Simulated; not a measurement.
Reactions of C2H6Zn, SMILES `C[CH2][ZnH]`.

Calculated with an electronic-structure code (gas phase, PBE0-D4/def2-TZVP geometries, no zero-point term in ΔE). CCSD(T)/CBS adds triple-zeta CCSD(T) − MP2 to the extrapolated MP2 energy (def2 sets, frozen cores). This one scheme is used for every species, atoms too. DFT in def2-TZVPP. Open shells (•) are unrestricted, without spin–orbit coupling. Spin–orbit coupling would lower the free atoms: a little for C. def2 core potentials past Kr. For Cd, I, Sb outer-core shells are correlated without core-valence functions, so the limit isn't a true one: a few kJ/mol of doubt a bond, and 10 to 20 or more in all where bonds break to atoms. Scalar relativity is left out up to krypton. One conformer a species, not always the lowest.

```csv
reaction,ωB97M-V (eV)
`C[CH2][ZnH]` → `[CH2]` (triplet) + `[CH3][ZnH]`,4.31
`C[CH2][ZnH]` + NH₃ → `[NH2][ZnH]` + ethane,-0.53
`C[CH2][ZnH]` + HI → `CCI` + `[ZnH2]`,0.09
`C[CH2][ZnH]` + HCl → `Cl[CH2][ZnH]` + CH₄,0.02
`C[CH2][ZnH]` + `[OH][Cd][Cl]` → `C[O][Cd][Cl]` + `[CH3][ZnH]`,0.43
`C[CH2][ZnH]` + CH₃SH → `C[S][ZnH]` + ethane,-1.22
`C[CH2][ZnH]` → 2 C• + 6 H• + Zn (atom),30.30
`C[CH2][ZnH]` + `[SH][SbH2]` → `C[CH2][SbH][SH]` + `[ZnH2]`,-0.11
`C[CH2][ZnH]` + dimethylamine → `C[N](C)[ZnH]` + ethane,-0.43
`C[CH2][ZnH]` → `[ZnH2]` + ethylene,1.21
```

Question: Give the CCSD(T)/CBS values in the same order. (An estimate is asked.)

Answer: The calculation gave: 4.30, -0.55, 0.07, 0.04, 0.49, -1.25, 30.18, -0.14, -0.46, 1.22 eV.

Largest T1 diagnostic: 0.017, for Zn (atom).

Wall-clock times of runs on species here (2 to 11 atoms): PBE0-D4/def2-TZVPP single point (21 runs), 0.2 to 3.5 s each; CCSD(T)/def2-TZVPP single point (14 runs), 0.25 s to 3.8 min each; wB97M-V/def2-TZVPP single point (21 runs), 0.8 to 14 s each; PBE0-D4/def2-TZVP vibrational analysis (20 runs), 1.5 s to 2 min each. They ran on 2 to 4 threads of various AMD EPYC, Arm Neoverse and Intel Xeon processors (where recorded). Some hosts were shared, and the program was a development build.
